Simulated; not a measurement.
Results of a calculation; reference values are marked as such.
Question: Coulomb parameter of the 4f shell of the samarium ion Sm3+ in the model configuration [Xe] 4f3 6p2, as a second difference U = [E(n + 0.5) + E(n - 0.5) - 2 E(n)] / (0.5)^2 with all orbitals relaxed. "Bare": the charge of the atom changes with n. "Screened": the 6p shell takes up the change at fixed total charge, which measures U(4f,4f) + U(6p,6p) - 2 U(4f,6p). Code: a radial shooting solver on a logarithmic mesh with Libxc functionals. Model: scalar-relativistic Kohn-Sham, PBE, spin-unpolarised, spherical densities, finite nucleus; Fermi nuclear charge, rms radius 5.0819 fm. Estimate both.

Answer: U(bare) = 20.868 eV, U(screened by 6p) = 10.650 eV, against the Slater integral F0(4f,4f) = 31.030 eV with frozen orbitals.

Timing: 5 timed runs behind this needed 0.11 s of wall time each, on one thread (processor not recorded).
